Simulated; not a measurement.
`O[SiH2]B([SiH3])[SiH3]`. Total charge 0; spin multiplicity 1.

```xyz
14

O    -0.274   -2.880   -0.123
Si   -1.117   -1.459   -0.068
B    -0.039    0.218   -0.053
Si    1.952    0.164    0.118
Si   -0.952    1.995   -0.161
H     0.468   -2.976    0.476
H    -2.029   -1.508   -1.240
H    -1.954   -1.370    1.172
H     2.423    0.015   -1.293
H     2.576    1.386    0.694
H     2.449   -1.017    0.883
H    -2.359    1.960   -0.646
H    -0.187    2.960   -1.000
H    -0.956    2.513    1.241
```

Task: List the harmonic frequencies (cm⁻¹, unscaled) at PBE0-D4/def2-TZVP. (Best estimate.)

Result: the program gave: 50, 63, 70, 95, 113, 160, 202, 254, 322, 381, 429, 536, 564, 613, 739, 785, 811, 834, 871, 882, 902, 905, 915, 918, 926, 951, 958, 2144, 2182, 2185, 2193, 2206, 2215, 2217, 2223, 3919.

Task: Is this a minimum?

Result: Yes, all 36 modes are real.

Task: Give the ideal-gas thermochemistry at 298.15 K and 1 bar (rigid rotor, harmonic oscillator; point group C1, symmetry number 1).

Result: Zero-point energy 219.7 kJ/mol; H(298) − E = 250.3 kJ/mol; entropy 428.8 J/(mol·K), of which translation 168.6, rotation 121.2, vibration 139.0; G(298) − E = 122.5 kJ/mol. Modes under 100 cm⁻¹ are hindered rotations or soft bends, so the harmonic entropy is rough.

Task: And at 400, 500, 600, 800 and 1000 K?

Result: 
| T (K) | H − E (kJ/mol) | S (J/mol/K) | G − E (kJ/mol) |
| --- | --- | --- | --- |
| 400 | 268.1 | 480.0 | 76.1 |
| 500 | 288.2 | 524.8 | 25.8 |
| 600 | 310.3 | 565.0 | -28.7 |
| 800 | 359.0 | 634.8 | -148.9 |
| 1000 | 412.0 | 693.9 | -281.9 |

Wall times of runs on this molecule (14 atoms): PBE0-D4/def2-TZVP relaxation, 63 s; PBE0-D4/def2-TZVP vibrational analysis, 4.7 min. They ran on 4 threads of Arm Neoverse V2. The hosts were shared, and the program was a development build.
